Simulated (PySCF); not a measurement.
The complex cis-[VF2(CN)4]3- (charge -3) contains V(III), shell d2. The structure is a PBE0-D3(BJ)/def2-SVP, IEF-PCM water geometry optimised for multiplicity 3; coordination octahedral, point group C2v, metal–donor distances 1.84–2.19 Å.

```
11

V     0.0000    0.0000    0.0000
F     1.8348   -0.1607    0.0000
C    -2.1787   -0.1659    0.0000
N    -3.3480   -0.2001    0.0000
F    -0.1607    1.8348    0.0000
C    -0.1659   -2.1787    0.0000
N    -0.2001   -3.3480    0.0000
C    -0.0405   -0.0405    2.1722
N    -0.0485   -0.0485    3.3424
C    -0.0405   -0.0405   -2.1722
N    -0.0485   -0.0485   -3.3424
```

Method (PySCF 2.14, density fitting): CASSCF(2,5) with orbitals averaged over all microstates of the shell, strongly contracted NEVPT2 on the averaged canonical orbitals; basis x2c-TZVPall on the metal, x2c-SVPall elsewhere; spin-free X2C; IEF-PCM water; spin-orbit coupling by state interaction with the mean-field operator over all roots.

(1) Which term lies lowest, and with what spin?

(2) Where do the spin-allowed transitions within the shell lie?

(3) Which is the lowest state of another spin?

(4) Give the fitted ligand-field and repulsion parameters.

(5) What magnetic behaviour follows?

NEVPT2 lifts 3A2 (from 3T1g) from 3075 to 4271 cm⁻¹; on the d shell alone such lifts tend to overshoot. NEVPT2 on the d shell alone tends to put d–d bands too high for such charged or covalently bound ions.

The job took 17 s on one thread of Arm Neoverse V2 (shared host), with 188 basis functions and a peak of 0.85 GiB, launched as `OMP_NUM_THREADS=1 python lf_run.py task.json out`.

Answers

(1) 3B2 (from 3T1g) (S = 1, orbital degeneracy 1), with 2.0 electrons in the lower (t2g-type) set and 0.0 in the upper (eg-type) set, by NEVPT2.

(2) By NEVPT2, the lowest six: 3B1 (from 3T1g) at 3392 cm⁻¹; 3A2 (from 3T1g) at 4271 cm⁻¹; 3A2 (from 3T2g) at 21476 cm⁻¹ (466 nm); 3B1 (from 3T2g) at 21664 cm⁻¹ (462 nm); 3A1 (from 3T2g) at 23107 cm⁻¹ (433 nm); 3B1 (from 3T1g) at 29358 cm⁻¹ (341 nm). The strongest, at 21476 cm⁻¹, has f = 8.1e-05.

(3) 1A1 (from 1T2g) at 10821 cm⁻¹ by NEVPT2; CASSCF alone puts it at 12877 cm⁻¹ above the same ground state.

(4) At CASSCF level (the NEVPT2 levels don't fit a ligand-field model well): orbital energies 0, 843, 3686, 18659, 21829 cm⁻¹; 10Dq = 18734 cm⁻¹ (difference of the means of two sets cut by energy, which in a strongly distorted field needn't be the cubic ones); B = 927 cm⁻¹; C = 3494 cm⁻¹; B over its free-ion value at the same level 0.853; rms of the fit 150 cm⁻¹; ζ = 186 cm⁻¹ (free ion 209).

(5) The ground multiplet follows a spin Hamiltonian with S = 1, g = 1.886, 1.900, 1.999, D = 5.94 cm⁻¹, E/|D| = 0.06 (spin-orbit part alone); the lowest levels hold 100 % of the spin-free ground state. μeff is 2.81 μB at 300 K and 2.66 μB at 10 K; the spin-only value is 2.83 μB.
